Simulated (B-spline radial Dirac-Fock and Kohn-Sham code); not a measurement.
# Photoemission from Bh at 1140 eV, detector at θ = 54.7°, φ = 180°

System: atomic bohrium in the configuration [Rn] 5f14 6d5 7s2 (predicted ground configuration). These are calculated numbers from a B-spline atomic structure program; the model is Dirac-Hartree-Slater photoionisation with a Latter tail; cross sections with all multipoles, angular parameters from the dipole term and its interference with E2. Thresholds are orbital energies of the model. For linearly polarised light dσ/dΩ = σ/(4π) [1 + β P₂(cos θ) + (δ + γ cos²θ) sin θ cos φ], with θ from the polarisation vector and φ the angle between the beam and the projection of the electron momentum on the plane normal to the polarisation. The dipole factor is 1 + βP₂ and the non-dipole term is the rest of the bracket. Open shells are filled statistically over j.

| subshell | threshold (eV) | σ (kb) | β | γ | δ | dipole factor | non-dipole term | dσ/dΩ (kb/sr) |
| --- | --- | --- | --- | --- | --- | --- | --- | --- |
| 4f5/2 | 835.7 | 1140 | 0.37 | -0.05 | -0.008 | 1.000 | +0.020 | 92.8 |
| 4f7/2 | 807.5 | 1480 | 0.39 | -0.05 | -0.009 | 1.000 | +0.022 | 121 |
| 5s | 620.2 | 16.4 | 0.41 | 0.47 | 0.021 | 1.000 | -0.145 | 1.11 |
| 5p1/2 | 526.2 | 10.3 | 0.02 | 0.27 | 0.065 | 1.000 | -0.126 | 0.720 |
| 5p3/2 | 368.4 | 67.1 | 0.55 | 0.29 | 0.053 | 1.000 | -0.121 | 4.69 |
| 5d3/2 | 229.9 | 69.3 | 0.33 | 0.23 | 0.059 | 1.000 | -0.112 | 4.90 |
| 5d5/2 | 206.8 | 112 | 0.91 | 0.29 | 0.030 | 1.001 | -0.104 | 7.97 |
| 5f5/2 | 46.61 | 125 | 0.85 | -0.03 | 0.006 | 1.001 | +0.003 | 10.0 |
| 5f7/2 | 42.24 | 160 | 0.90 | -0.04 | 0.009 | 1.001 | +0.004 | 12.8 |
| 6s | 103.3 | 4.56 | 0.74 | 0.60 | 0.011 | 1.001 | -0.173 | 0.301 |
| 6p1/2 | 71.61 | 2.62 | 0.36 | 0.65 | 0.005 | 1.000 | -0.180 | 0.171 |
| 6p3/2 | 42.37 | 12.7 | 0.77 | 0.35 | 0.023 | 1.001 | -0.113 | 0.895 |
| 6d3/2 | 8.26 | 3.28 | 0.52 | 0.25 | 0.026 | 1.000 | -0.090 | 0.238 |
| 6d5/2 | 6.35 | 4.59 | 1.06 | 0.26 | 0.010 | 1.001 | -0.080 | 0.337 |
| 7s | 9.20 | 0.515 | 0.79 | 0.61 | 0.010 | 1.001 | -0.175 | 0.0338 |
